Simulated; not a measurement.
## Ligand exchange: C4H9Cl + GeH3(NH2) → C4H11N + GeH3Cl

Species: C4H9Cl (2-chloro-2-methylpropane) `CC(C)(C)Cl`, singlet; GeH3(NH2), singlet; C4H11N (tert-butylamine) `CC(C)(C)N`, singlet; GeH3Cl (chlorogermane) `[Cl][GeH3]`, singlet. The partners trade Cl for NH2: C–Cl and Ge–NH2 bonds give way to C–NH2 and Ge–Cl.

Shapes, held fixed at every level: PBE0-D4/def2-TZVP. Flexible molecules stand in one conformer, not always the lowest. Programs: an electronic-structure code. The zero-point and thermal change to 298 K, harmonic and unscaled (PBE0-D4/def2-TZVP), is +3.8 kJ/mol.

```tsv
level	kind	ΔH(298 K) (kJ/mol)	less CCSD(T)/def2-TZVPP	core time (sum over the molecules)
B3LYP-D4/def2-TZVPP	global hybrid	-52.1	-1.4	70 s
PBE0-D4/def2-TZVPP	global hybrid	-54.9	-4.2	42 s
wB97M-V/def2-TZVPP	range-separated hybrid	-53.7	-3.0	2.2 min
wB97X-V/def2-TZVPP	range-separated hybrid	-54.0	-3.3	90 s
B2PLYP/def2-TZVPP	double hybrid	-51.0	-0.3	75 s
MP2/def2-SVP	perturbation theory	-57.7	-7.0	–
CCSD(T)/def2-SVP	coupled cluster or CI	-60.5	-9.8	60 s
CCSD(T)/def2-TZVPP	coupled cluster or CI	-50.7	0.0	51 min
```

The highest level, CCSD(T)/def2-TZVPP, gives ΔH(298 K) = -50.7 kJ/mol; the levels span -60.5 to -50.7. The column of differences is taken from that level and isn't an error. No measured value is set beside it here. Relativity is left out for Ge. Outer-core shells of Ge are correlated in most correlated rows, in sets that cover them unevenly. Core time is wall time times threads, on shared x86 and Arm servers, and rough.

Run times: 32 timed runs behind this (inputs of 5 to 16 atoms) took 0.7 s to 10 min of wall time each (median 5.8 s), on 2 to 4 threads of Intel Xeon 6975P-C (where recorded). Of these: PBE0-D4/def2-TZVPP single point (4 runs), 1.1 to 6.5 s each; PBE0-D4/def2-TZVP vibrational analysis (4 runs), 14 s to 5.1 min each. This isn't a like-for-like benchmark. Some hosts were shared, so the times are rough. The program was a development build.
